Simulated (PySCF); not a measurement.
PBE against PBE0 for molecules with a metal or metalloid centre: dipole moment.

Values in D, from PySCF. Where two bases are given, the first is that of PBE. PBE0 is a level with its own limits.

| system | basis | PBE | PBE0 | PBE − PBE0 |
|---|---|---|---|---|
| Te(Me)(SH) singlet | def2-TZVP | 1.68 | 1.77 | -0.09 |
| B(Cl)2(Br) singlet | def2-TZVP | 0.01 | 0.00 | 0.00 |
| Al(Me)(SeH)2 singlet | def2-TZVP | 1.39 | 1.48 | -0.09 |
| Si(NH2)(NMe2) singlet | def2-TZVP | 2.06 | 2.03 | 0.03 |
| Sn(Cl)(OH) singlet | def2-TZVP | 1.82 | 1.99 | -0.17 |
| B(F)2(SeH) singlet | def2-TZVP | 1.07 | 1.13 | -0.06 |
| Al(F)2(tBu) singlet | def2-TZVP | 2.17 | 2.21 | -0.04 |
| Ge(Br)(Me)2(Et) singlet | def2-SVP | 2.62 | 2.75 | -0.13 |
| [OH][Al]([OH])[c]1ccc([SiH3])cc1 singlet | def2-SVP | 2.18 | 2.15 | 0.04 |
| Be(OH)(GeH3) singlet | def2-TZVP | 2.46 | 2.40 | 0.05 |
| Si(H)(Me)(Et)(OH) singlet | def2-TZVP | 1.75 | 1.79 | -0.04 |
| [CH3][Al]([CH3])[CH2]B(O)O singlet | def2-SVP | 3.22 | 3.17 | 0.05 |
| Zn(tBu)(GeH3) singlet | def2-SVP | 1.70 | 1.66 | 0.05 |
| Se(Cl)(SiH3) singlet | def2-TZVP | 1.59 | 1.75 | -0.16 |
| C[SiH2][SiH2][SiH2]C singlet | def2-SVP | 0.86 | 0.81 | 0.05 |
| Si(CCH)(F)2(Me) singlet | def2-TZVP | 2.52 | 2.65 | -0.14 |
| Si(H)2(OMe)(nBu) singlet | def2-SVP | 0.37 | 0.47 | -0.10 |
| Sn(H)(Vi)2(OMe) singlet | def2-SVP | 1.78 | 1.96 | -0.18 |
| Se(SeH)(GeH3) singlet | def2-TZVP | 1.11 | 1.24 | -0.13 |
| Ge(Cl)2(Br)(OH) singlet | def2-TZVP | 1.52 | 1.56 | -0.04 |
| Ga(Cl)3 singlet | def2-TZVP | 0.00 | 0.00 | 0.00 |
| Ga(Et)(NH2)2 singlet | def2-TZVP | 0.27 | 0.21 | 0.06 |
| Ga(H)2(SiMe3) singlet | def2-TZVP | 1.87 | 1.84 | 0.04 |
| In(OH)3(HOMe) singlet | def2-TZVP | 1.76 | 1.81 | -0.05 |

The mean difference from PBE0 is -0.04 D (median -0.04) and the mean absolute one 0.07 D (median 0.05); PBE lies above in 9 and below in 15 of 24 cases. It is closest for Ga(Cl)3 singlet (0.00), B(Cl)2(Br) singlet (0.00), Si(NH2)(NMe2) singlet (0.03) and furthest off for Sn(H)(Vi)2(OMe) singlet (-0.18), Sn(Cl)(OH) singlet (-0.17), Se(Cl)(SiH3) singlet (-0.16).
